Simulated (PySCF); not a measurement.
PySCF input file for Ga(F)(SiH3)2 (FGaH₆Si₂), SMILES [F][Ga]([SiH3])[SiH3], PBE0/def2-TZVP. Geometry: PBE-D3(BJ)/def2-SVP. The structure was generated by enumeration; whether it is a known compound was not checked.

```python
import numpy as np
from pyscf import gto, scf, dft, lo
from pyscf.data import radii
from pyscf.prop.polarizability import rks as pol

mol = gto.M(
    atom='''
    Ga   -0.18595937   -0.12148230    0.01653050
    F    -1.68338631   -1.09146603    0.14851953
    Si   -0.50311596    1.87898038   -1.32055988
    H     0.77189199    2.25727608   -2.02866444
    H    -0.87749497    3.01786727   -0.40528818
    H    -1.59770135    1.69907558   -2.33669047
    Si    1.67164848   -1.12015282    1.21726051
    H     2.56094878   -0.05347157    1.80202855
    H     2.49832446   -1.92619156    0.24667577
    H     1.19979280   -2.02899609    2.31900849
    ''',
    basis='def2-TZVP',
    charge=0,
    spin=0,
    max_memory=1600,
    verbose=4,
)
mf = dft.RKS(mol, xc='pbe0').density_fit(auxbasis='def2-universal-jkfit')
mf.grids.level = 3
mf.conv_tol = 1e-10
mf.max_cycle = 100
mf.kernel()
mf.analyze()

# [left out here: the lines that compute and print the populations, bond orders and multipoles]
```

It prints:

```
PySCF version 2.14.0

[INPUT] verbose = 4
[INPUT] num. atoms = 10
[INPUT] num. electrons = 74
[INPUT] charge = 0
[INPUT] spin (= nelec alpha-beta = 2S) = 0
[INPUT] symmetry False subgroup None
[INPUT] Mole.unit = angstrom
[INPUT] Symbol           X                Y                Z      unit          X                Y                Z       unit  Magmom
[INPUT]  1 Ga    -0.185959370000  -0.121482300000   0.016530500000 AA   -0.351412279597  -0.229568275982   0.031238117702 Bohr   0.0
[INPUT]  2 F     -1.683386310000  -1.091466030000   0.148519530000 AA   -3.181139087742  -2.062571870966   0.280661235849 Bohr   0.0
[INPUT]  3 Si    -0.503115960000   1.878980380000  -1.320559880000 AA   -0.950751373298   3.550758311631  -2.495496504289 Bohr   0.0
[INPUT]  4 H      0.771891990000   2.257276080000  -2.028664440000 AA    1.458664458846   4.265633578732  -3.833620190244 Bohr   0.0
[INPUT]  5 H     -0.877494970000   3.017867270000  -0.405288180000 AA   -1.658225168983   5.702942620589  -0.765883661723 Bohr   0.0
[INPUT]  6 H     -1.597701350000   1.699075580000  -2.336690470000 AA   -3.019217980348   3.210787511137  -4.415705026181 Bohr   0.0
[INPUT]  7 Si     1.671648480000  -1.120152820000   1.217260510000 AA    3.158957803745  -2.116782047459   2.300288986148 Bohr   0.0
[INPUT]  8 H      2.560948780000  -0.053471570000   1.802028550000 AA    4.839491813239  -0.101046622751   3.405340428147 Bohr   0.0
[INPUT]  9 H      2.498324460000  -1.926191560000   0.246675770000 AA    4.721148999702  -3.639974511849   0.466149646866 Bohr   0.0
[INPUT] 10 H      1.199792800000  -2.028996090000   2.319008490000 AA    2.267279798225  -3.834246917913   4.382290926641 Bohr   0.0

nuclear repulsion = 409.977730181681
number of shells = 77
number of NR pGTOs = 320
number of NR cGTOs = 189
basis = def2-TZVP
ecp = {}


[settings echo left out]
init E= -2605.99606711437
  HOMO = -0.258728746724351  LUMO = -0.0928800737835906  gap/eV = 4.51297
cycle= 1 E= -2606.67155883416  delta_E= -0.675  |g|= 0.964  |ddm|= 2.32
  HOMO = -0.193384577362404  LUMO = -0.0974716590345494  gap/eV = 2.60992
cycle= 2 E= -2606.1428752529  delta_E= 0.529  |g|= 2.07  |ddm|= 1.47
  HOMO = -0.273842063152905  LUMO = -0.0868619078137201  gap/eV = 5.08799
cycle= 3 E= -2606.78016666482  delta_E= -0.637  |g|= 0.304  |ddm|= 1.14
  HOMO = -0.271992336774133  LUMO = -0.0807991446555647  gap/eV = 5.20263
cycle= 4 E= -2606.79143327935  delta_E= -0.0113  |g|= 0.0753  |ddm|= 0.188
  HOMO = -0.274269774230049  LUMO = -0.0816988158867673  gap/eV = 5.24012
cycle= 5 E= -2606.79196537111  delta_E= -0.000532  |g|= 0.012  |ddm|= 0.0343
  HOMO = -0.273834929365712  LUMO = -0.0813027156051405  gap/eV = 5.23907
cycle= 6 E= -2606.79199217882  delta_E= -2.68e-05  |g|= 0.00156  |ddm|= 0.00767
  HOMO = -0.273863831684835  LUMO = -0.0813131361373252  gap/eV = 5.23957
cycle= 7 E= -2606.79199264392  delta_E= -4.65e-07  |g|= 0.000372  |ddm|= 0.0013
  HOMO = -0.273871651078338  LUMO = -0.0813191235060131  gap/eV = 5.23962
cycle= 8 E= -2606.791992683  delta_E= -3.91e-08  |g|= 0.000139  |ddm|= 0.0004
  HOMO = -0.27387597714992  LUMO = -0.0813231393748595  gap/eV = 5.23963
cycle= 9 E= -2606.79199268825  delta_E= -5.24e-09  |g|= 1.56e-05  |ddm|= 0.000108
  HOMO = -0.273873589167621  LUMO = -0.0813213749244639  gap/eV = 5.23961
cycle= 10 E= -2606.79199268829  delta_E= -4.82e-11  |g|= 3.68e-06  |ddm|= 1.71e-05
  HOMO = -0.273874941386467  LUMO = -0.0813224541606843  gap/eV = 5.23962
Extra cycle  E= -2606.79199268829  delta_E= 8.19e-12  |g|= 3e-06  |ddm|= 7.55e-06
converged SCF energy = -2606.79199268829
**** SCF Summaries ****
Total Energy =                       -2606.791992688285063
Nuclear Repulsion Energy =             409.977730181681011
One-electron Energy =                -4448.358301412248693
Two-electron Energy =                 1431.588578542282448
Two-electron Coulomb Energy =         1560.599023108097299
DFT Exchange-Correlation Energy =     -129.010444565814765
HOMO-LUMO gap [eV] =                     5.239620059011885
**** MO energy ****
MO #1   energy= -372.922027492832  occ= 2
MO #2   energy= -66.2526438920841  occ= 2
MO #3   energy= -66.2525989155282  occ= 2
MO #4   energy= -46.0671106584496  occ= 2
MO #5   energy= -40.7821195824078  occ= 2
MO #6   energy= -40.7780815656649  occ= 2
MO #7   energy= -40.7780705747377  occ= 2
MO #8   energy= -24.7074931029857  occ= 2
MO #9   energy= -5.58052613561036  occ= 2
MO #10  energy= -5.33502479409297  occ= 2
MO #11  energy= -5.33497883707008  occ= 2
MO #12  energy= -3.85378628700608  occ= 2
MO #13  energy= -3.84395656185251  occ= 2
MO #14  energy= -3.84273453739502  occ= 2
MO #15  energy= -3.66861325022328  occ= 2
MO #16  energy= -3.66856987640449  occ= 2
MO #17  energy= -3.66827294370563  occ= 2
MO #18  energy= -3.66822008442992  occ= 2
MO #19  energy= -3.66809294174643  occ= 2
MO #20  energy= -3.66805146274927  occ= 2
MO #21  energy= -1.14339876278549  occ= 2
MO #22  energy= -0.87798877309116  occ= 2
[...]
pop of  0 Ga 2pz          1.99996
pop of  0 Ga 3px          1.99985
pop of  0 Ga 3py          1.99985
pop of  0 Ga 3pz          1.99984
pop of  0 Ga 4px          0.44774
pop of  0 Ga 4py          0.48731
pop of  0 Ga 4pz          0.34920
pop of  0 Ga 5px          0.01249
pop of  0 Ga 5py          0.01021
pop of  0 Ga 5pz          0.00559
pop of  0 Ga 6px          0.00042
pop of  0 Ga 6py          0.00045
pop of  0 Ga 6pz          0.00035
pop of  0 Ga 3dxy         1.99800
pop of  0 Ga 3dyz         1.99858
pop of  0 Ga 3dz^2        1.99860
pop of  0 Ga 3dxz         1.99897
pop of  0 Ga 3dx2-y2      1.99890
pop of  0 Ga 4dxy         0.00178
pop of  0 Ga 4dyz         0.00168
pop of  0 Ga 4dz^2        0.00055
pop of  0 Ga 4dxz         0.00252
pop of  0 Ga 4dx2-y2      0.00342
pop of  0 Ga 5dxy         0.00109
pop of  0 Ga 5dyz         0.00153
pop of  0 Ga 5dz^2        0.00051
pop of  0 Ga 5dxz         0.00194
pop of  0 Ga 5dx2-y2      0.00250
pop of  0 Ga 6dxy         0.00084
pop of  0 Ga 6dyz         0.00025
pop of  0 Ga 6dz^2        0.00059
pop of  0 Ga 6dxz         0.00025
pop of  0 Ga 6dx2-y2      0.00058
pop of  0 Ga 4f-3         0.00077
pop of  0 Ga 4f-2         0.00090
pop of  0 Ga 4f-1         0.00028
pop of  0 Ga 4f+0         0.00066
pop of  0 Ga 4f+1         0.00023
pop of  0 Ga 4f+2         0.00078
pop of  0 Ga 4f+3         0.00097
pop of  1 F 1s            1.99997
pop of  1 F 2s            1.86699
pop of  1 F 3s            0.00136
pop of  1 F 4s            0.00034
pop of  1 F 5s            0.00002
pop of  1 F 2px           1.83282
pop of  1 F 2py           1.88787
pop of  1 F 2pz           1.91450
pop of  1 F 3px           0.00195
pop of  1 F 3py           0.00235
pop of  1 F 3pz           0.00206
pop of  1 F 4px           0.00034
pop of  1 F 4py           0.00026
pop of  1 F 4pz           0.00020
pop of  1 F 3dxy          0.00144
pop of  1 F 3dyz          0.00025
pop of  1 F 3dz^2         0.00052
pop of  1 F 3dxz          0.00060
pop of  1 F 3dx2-y2       0.00091
pop of  1 F 4dxy          0.00026
pop of  1 F 4dyz          0.00003
pop of  1 F 4dz^2         0.00010
pop of  1 F 4dxz          0.00008
pop of  1 F 4dx2-y2       0.00013
pop of  1 F 4f-3          0.00003
pop of  1 F 4f-2          0.00001
pop of  1 F 4f-1          0.00001
pop of  1 F 4f+0          0.00001
pop of  1 F 4f+1          0.00001
pop of  1 F 4f+2          0.00000
pop of  1 F 4f+3          0.00002
pop of  2 Si 1s           1.99999
pop of  2 Si 2s           1.99972
pop of  2 Si 3s           1.12391
pop of  2 Si 4s           0.00238
pop of  2 Si 5s           0.00017
pop of  2 Si 2px          1.99988
pop of  2 Si 2py          1.99988
pop of  2 Si 2pz          1.99988
pop of  2 Si 3px          0.85768
pop of  2 Si 3py          0.91979
pop of  2 Si 3pz          0.88405
pop of  2 Si 4px          0.00798
pop of  2 Si 4py          0.00664
pop of  2 Si 4pz          0.00690
pop of  2 Si 5px          0.00032
pop of  2 Si 5py          0.00015
pop of  2 Si 5pz          0.00018
pop of  2 Si 6px          0.00003
pop of  2 Si 6py          0.00002
pop of  2 Si 6pz          0.00002
pop of  2 Si 3dxy         0.00190
pop of  2 Si 3dyz         0.00777
pop of  2 Si 3dz^2        0.00115
pop of  2 Si 3dxz         0.00724
pop of  2 Si 3dx2-y2      0.00669
pop of  2 Si 4dxy         0.00080
pop of  2 Si 4dyz         0.00113
pop of  2 Si 4dz^2        0.00020
pop of  2 Si 4dxz         0.00215
pop of  2 Si 4dx2-y2      0.00109
pop of  2 Si 4f-3         0.00011
pop of  2 Si 4f-2         0.00040
pop of  2 Si 4f-1         0.00009
pop of  2 Si 4f+0         0.00004
pop of  2 Si 4f+1         0.00010
pop of  2 Si 4f+2         0.00133
pop of  2 Si 4f+3         0.00008
pop of  3 H 1s            1.05660
pop of  3 H 2s            0.00309
pop of  3 H 3s            0.00050
pop of  3 H 2px           0.00226
pop of  3 H 2py           0.00024
pop of  3 H 2pz           0.00076
pop of  4 H 1s            1.05030
pop of  4 H 2s            0.00319
pop of  4 H 3s            0.00046
pop of  4 H 2px           0.00022
pop of  4 H 2py           0.00188
pop of  4 H 2pz           0.00108
pop of  5 H 1s            1.04644
pop of  5 H 2s            0.00363
pop of  5 H 3s            0.00039
pop of  5 H 2px           0.00175
pop of  5 H 2py           0.00005
pop of  5 H 2pz           0.00147
pop of  6 Si 1s           1.99999
pop of  6 Si 2s           1.99972
pop of  6 Si 3s           1.12396
pop of  6 Si 4s           0.00238
pop of  6 Si 5s           0.00017
pop of  6 Si 2px          1.99988
pop of  6 Si 2py          1.99988
pop of  6 Si 2pz          1.99988
pop of  6 Si 3px          0.90708
pop of  6 Si 3py          0.87434
pop of  6 Si 3pz          0.88005
pop of  6 Si 4px          0.00702
pop of  6 Si 4py          0.00751
pop of  6 Si 4pz          0.00699
pop of  6 Si 5px          0.00018
pop of  6 Si 5py          0.00027
pop of  6 Si 5pz          0.00019
pop of  6 Si 6px          0.00002
pop of  6 Si 6py          0.00003
pop of  6 Si 6pz          0.00002
pop of  6 Si 3dxy         0.00722
pop of  6 Si 3dyz         0.00735
pop of  6 Si 3dz^2        0.00204
pop of  6 Si 3dxz         0.00667
pop of  6 Si 3dx2-y2      0.00147
pop of  6 Si 4dxy         0.00153
pop of  6 Si 4dyz         0.00197
pop of  6 Si 4dz^2        0.00034
pop of  6 Si 4dxz         0.00114
pop of  6 Si 4dx2-y2      0.00039
pop of  6 Si 4f-3         0.00013
pop of  6 Si 4f-2         0.00126
pop of  6 Si 4f-1         0.00025
pop of  6 Si 4f+0         0.00003
pop of  6 Si 4f+1         0.00009
pop of  6 Si 4f+2         0.00020
pop of  6 Si 4f+3         0.00015
pop of  7 H 1s            1.05619
pop of  7 H 2s            0.00309
pop of  7 H 3s            0.00050
pop of  7 H 2px           0.00118
pop of  7 H 2py           0.00154
pop of  7 H 2pz           0.00053
pop of  8 H 1s            1.05066
pop of  8 H 2s            0.00317
pop of  8 H 3s            0.00046
pop of  8 H 2px           0.00101
pop of  8 H 2py           0.00095
pop of  8 H 2pz           0.00122
pop of  9 H 1s            1.04643
pop of  9 H 2s            0.00365
pop of  9 H 3s            0.00039
pop of  9 H 2px           0.00033
pop of  9 H 2py           0.00122
pop of  9 H 2pz           0.00173
 [note: PySCF takes these on meta-Lowdin orbitals]
 ** Mulliken atomic charges  **
charge of    0Ga =      0.54763
charge of    1F =     -0.51543
charge of    2Si =      0.15817
charge of    3H =     -0.06345
charge of    4H =     -0.05711
charge of    5H =     -0.05373
charge of    6Si =      0.15817
charge of    7H =     -0.06303
charge of    8H =     -0.05746
charge of    9H =     -0.05375
Dipole moment(X, Y, Z, Debye):  1.85541,  1.19675, -0.16272
Mulliken charges [ 0.6186 -0.404  -0.1105 -0.0041 -0.001   0.0081 -0.1102 -0.004  -0.0014
  0.0084] spin [0. 0. 0. 0. 0. 0. 0. 0. 0. 0.]
lowdin charges [ 0.117  -0.1586  0.0724 -0.0202 -0.0158 -0.0156  0.0723 -0.0198 -0.016
 -0.0157] spin [0. 0. 0. 0. 0. 0. 0. 0. 0. 0.]
meta_lowdin charges [ 0.5476 -0.5154  0.1582 -0.0635 -0.0571 -0.0537  0.1582 -0.063  -0.0575
 -0.0537] spin [0. 0. 0. 0. 0. 0. 0. 0. 0. 0.]
IAO charges [ 0.6421 -0.5441  0.2069 -0.0914 -0.0843 -0.0802  0.2069 -0.091  -0.0847
 -0.0802] spin [0. 0. 0. 0. 0. 0. 0. 0. 0. 0.]
bond order Ga1-F2: Mayer 0.928, Wiberg (Lowdin) 1.463
bond order Ga1-Si3: Mayer 0.874, Wiberg (Lowdin) 1.137
bond order Si3-H4: Mayer 0.939, Wiberg (Lowdin) 0.951
bond order Si3-H5: Mayer 0.937, Wiberg (Lowdin) 0.945
bond order Si3-H6: Mayer 0.943, Wiberg (Lowdin) 0.950
bond order Ga1-Si7: Mayer 0.874, Wiberg (Lowdin) 1.137
bond order Si7-H8: Mayer 0.939, Wiberg (Lowdin) 0.951
bond order Si7-H9: Mayer 0.937, Wiberg (Lowdin) 0.946
bond order Si7-H10: Mayer 0.943, Wiberg (Lowdin) 0.951
dipole / D [ 1.8554  1.1968 -0.1627] traceless quadrupole (Buckingham) / D A [[-4.9198 -4.6484 -0.8047]
 [-4.6484 -0.2557  3.0026]
 [-0.8047  3.0026  5.1755]]
ESP charges [ 0.6947 -0.4372 -0.1468 -0.0148  0.0067  0.0267 -0.152  -0.0122  0.0061
  0.0288]
Isotropic polarizability 93.8847220176
Polarizability anisotropy 9.51601990641
 [note: both in bohr^3. PySCF forms this anisotropy from the diagonal elements alone, so it depends on the axes; the off-diagonal elements are large here (xy -14.5, xz 15.0, yz -21.9), and the true, rotationally invariant anisotropy is much larger]
```

Self-consistency was reached.

Cost: roughly 110 core-seconds.
